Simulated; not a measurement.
Reactions of `FC(F)C[SiH3]`.

Calculated with an electronic-structure code (gas phase, PBE0-D4/def2-TZVP geometries, no zero-point term in ΔE). CBS: MP2 limit from def2 TZ/QZ plus the TZ coupled-cluster correction, frozen cores. This one scheme is used for every species. DFT in def2-TZVPP. Open shells (•) are unrestricted, without spin–orbit coupling. For Br, Ga outer-core shells are correlated without core-valence functions, which leaves a few kJ/mol of doubt a bond. Scalar relativity is left out up to krypton. One conformer a species, not always the lowest.

```json
{"reaction": "`FC(F)C[SiH3]` + H₂ → `FCC[SiH3]` + H–F", "CCSD(T)/CBS(def2) (kcal/mol)": "-14.3"}
{"reaction": "`FC(F)C[SiH3]` + `[OH][GaH][Br]` → `[SiH3][O][GaH][Br]` + `CC(F)F`", "CCSD(T)/CBS(def2) (kcal/mol)": "-26.1"}
{"reaction": "`FC(F)C[SiH3]` + `OB(O)[SiH3]` → `OB([SiH3])O[SiH3]` + `CC(F)F`", "CCSD(T)/CBS(def2) (kcal/mol)": "?"}
{"reaction": "`FC(F)C[SiH3]` → `FC(F)[SiH3]` + `[CH2]` (triplet)", "CCSD(T)/CBS(def2) (kcal/mol)": "116.9"}
{"reaction": "`FC(F)C[SiH3]` → `F[CH]F`• + `[CH2][SiH3]`•", "CCSD(T)/CBS(def2) (kcal/mol)": "98.7"}
{"reaction": "`FC(F)C[SiH3]` + HCl → `FC(Cl)C[SiH3]` + H–F", "CCSD(T)/CBS(def2) (kcal/mol)": "?"}
{"reaction": "`FC(F)C[SiH3]` → `C[Si](C)(F)F`", "CCSD(T)/CBS(def2) (kcal/mol)": "-115.3"}
{"reaction": "`FC(F)C[SiH3]` + ethanol → `CCOC(F)F` + `C[SiH3]`", "CCSD(T)/CBS(def2) (kcal/mol)": "-3.0"}
{"reaction": "`FC(F)C[SiH3]` → `C[SiH2]C(F)F`", "CCSD(T)/CBS(def2) (kcal/mol)": "?"}
{"reaction": "`FC(F)C[SiH3]` + `N[SiH3]` → `FC(F)N[SiH3]` + `C[SiH3]`", "CCSD(T)/CBS(def2) (kcal/mol)": "-0.5"}
```

(1) Fill in the missing values. (An estimate is asked.)

Largest T1 diagnostic: 0.015, for `F[CH]F`•.

## Answers

(1) The program gave: `FC(F)C[SiH3]` + `OB(O)[SiH3]` → `OB([SiH3])O[SiH3]` + `CC(F)F`: -26.4 kcal/mol; `FC(F)C[SiH3]` + HCl → `FC(Cl)C[SiH3]` + H–F: +1.6 kcal/mol; `FC(F)C[SiH3]` → `C[SiH2]C(F)F`: +1.8 kcal/mol.

Wall times of runs on species here (2 to 12 atoms): PBE0-D4/def2-TZVPP single point (22 runs), 0.05 to 4.9 s each; PBE0-D4/def2-TZVP relaxation (22 runs), 0.15 s to 2.7 min each; CCSD(T)/def2-TZVPP single point (22 runs), 0.1 s to 9.1 min each; PBE0-D4/def2-TZVP vibrational analysis (18 runs), 0.15 s to 3.3 min each. They ran on 2 to 4 threads of various AMD EPYC, Arm Neoverse and Intel Xeon processors (where recorded). Some hosts were shared with other jobs. The program was a development build.
